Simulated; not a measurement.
Question: The mean radii <r> (bohr) of the occupied orbitals of an atom or ion are listed with their occupations. Method: scalar-relativistic Kohn-Sham, PBE, spin-polarised, spherical densities, finite nucleus; Fermi nuclear charge, rms radius of each element as measured or else 0.836 A^(1/3) + 0.57 fm; computed with a radial shooting solver on a logarithmic mesh with Libxc functionals.

orbital  occ.       <r>
1s up       1  0.009809
1s down     1  0.009809
2s up       1   0.04119
2s down     1   0.04119
2p up       3   0.04156
2p down     3   0.04156
3s up       1    0.1076
3s down     1    0.1076
3p up       3    0.1173
3p down     3    0.1173
3d up       5    0.1083
3d down     5    0.1083
4s up       1    0.2295
4s down     1    0.2295
4p up       3    0.2577
4p down     3    0.2577
4d up       5    0.2662
4d down     5    0.2662
4f up       7    0.2527
4f down     7    0.2526
5s up       1    0.4528
5s down     1    0.4528
5p up       3    0.5240
5p down     3    0.5238
5d up       5    0.5904
5d down     5    0.5896
6s up       1    0.9096
5f up       7    0.6970
5f down     7    0.6934
6p up       3     1.098
6p down     3     1.095
6d up       3     1.342

Name the element and its charge. Open shells, if any, are filled with parallel spins first.

Answer: Z = 112, copernicium, charge +10: Cn10+ in [Xe] 4f14 5d10 5f14 6s1 6p6 6d3. The 1s radius gives Z: for a bare nucleus <r> = (2 gamma + 1)/(2Z) with gamma = sqrt(1 - (Z/c)^2), 0.009609 bohr for Z = 112, and screening makes it slightly larger (0.009809 here). The occupations add up to 102, and the charge is Z minus that.

The calculation behind this took 0.34 s on one thread (processor not recorded).
